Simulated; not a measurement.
Values are calculated unless marked as measured or tabulated.
Ru+, 43 electrons, occupied as [Ar] 3d10 4p6 4d7 5d2 (not the ground configuration).

Code: a radial shooting solver on a logarithmic mesh with Libxc functionals. Model: scalar-relativistic Kohn-Sham, PW91, spin-unpolarised, spherical densities, finite nucleus; Fermi nuclear charge, rms radius 4.4809 fm.

Energy parts (hartree):
part                        energy
total                  -4524.58092
kinetic                 4678.46321
electron-nucleus      -10872.15347
Hartree                 1802.05125
exchange-correlation    -132.94192

Orbitals (lengths in bohr, moments of r in powers of bohr; <r^-3> diverges for s and p1/2):
orbital	occ.	eigenvalue (hartree)	<r^-3>	<r^4>	<1/r>
1s	2	-807.4877	-	5.907e-06	45.87
2s	2	-117.0713	-	0.001076	10.37
2p	6	-104.9877	3002	0.0007702	10.06
3s	2	-21.54365	-	0.05295	3.596
3p	6	-17.56988	515.6	0.05751	3.425
3d	10	-11.16967	69.50	0.05894	3.198
4s	0	-3.78883	-	1.910	1.371
4p	6	-2.65773	84.27	2.879	1.236
4d	7	-1.02682	7.335	9.444	0.9473
5p	0	-0.44016	9.433	202.0	0.4049
5d	2	-0.19246	0.5035	1190	0.2518
4f	0	-0.08650	0.01426	4631	0.1762

The highest occupied level is 5d at -5.237 eV. The configuration is held as typed, so some empty levels lie below it. The density falls to 0.001 e/bohr^3 at r = 5.61 bohr.

Run time: the run behind this took 0.12 s of wall time on one thread (processor not recorded).
